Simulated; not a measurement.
Values are calculated unless marked as measured or tabulated.
Task: Species: Db+. Configuration: [Rn] 5f14 6d2 7s2. Code: a radial shooting solver on a logarithmic mesh with Libxc functionals. Model: Dirac Kohn-Sham, PBE, spin-unpolarised, spherical densities, finite nucleus; open shells fill j = l - 1/2 first; Fermi nuclear charge, rms radius 5.96 fm (estimated from 0.836 A^(1/3) + 0.57 fm). Some entries of the table are withheld. Estimate them.

| orbital | occ. | eigenvalue (hartree) | <r> (bohr) |
|---|---|---|---|
| 1s1/2 | 2 | -5919.700 | 0.01106 |
| 2s1/2 | 2 | -1166.562 | 0.04547 |
| 2p1/2 | 2 | -1132.734 | 0.03592 |
| 2p3/2 | 4 | -854.4882 | 0.04810 |
| 3s1/2 | 2 | -306.6933 | 0.1195 |
| 3p1/2 | 2 | -290.5767 | 0.1111 |
| 3p3/2 | 4 | -224.3045 | 0.1328 |
| 3d3/2 | 4 | -199.0365 | 0.1136 |
| 3d5/2 | 6 | -186.8388 | 0.1197 |
| 4s1/2 | 2 | -84.28118 | 0.2570 |
| 4p1/2 | 2 | -76.60051 | (1) |
| 4p3/2 | 4 | -58.22177 | (2) |
| 4d3/2 | 4 | -46.18157 | 0.2861 |
| 4d5/2 | 6 | -43.02458 | 0.2974 |
| 4f5/2 | 6 | -27.16837 | 0.2781 |
| 4f7/2 | 8 | -26.26684 | 0.2834 |
| 5s1/2 | 2 | -20.40615 | 0.5163 |
| 5p1/2 | 2 | -17.11929 | 0.5285 |
| 5p3/2 | 4 | -12.15387 | 0.6119 |
| 5d3/2 | 4 | -7.35587 | 0.6599 |
| 5d5/2 | 6 | -6.63241 | 0.6872 |
| 6s1/2 | 2 | -3.35825 | 1.114 |
| 6p1/2 | 2 | -2.31351 | 1.220 |
| 6p3/2 | 4 | -1.47908 | 1.485 |
| 5f5/2 | 6 | (3) | 0.8879 |
| 5f7/2 | 8 | (4) | 0.9144 |
| 7s1/2 | 2 | -0.48448 | 2.922 |
| 6d3/2 | 2 | -0.41107 | 2.217 |
| 6d5/2 | 0 | -0.36257 | 2.384 |

Result: 
(1) 4p1/2 <r> (bohr): 0.2531
(2) 4p3/2 <r> (bohr): 0.2937
(3) 5f5/2 eigenvalue (hartree): -1.21903
(4) 5f7/2 eigenvalue (hartree): -1.09655

The calculation behind this took 0.29 s (wall time) on one thread (processor not recorded).
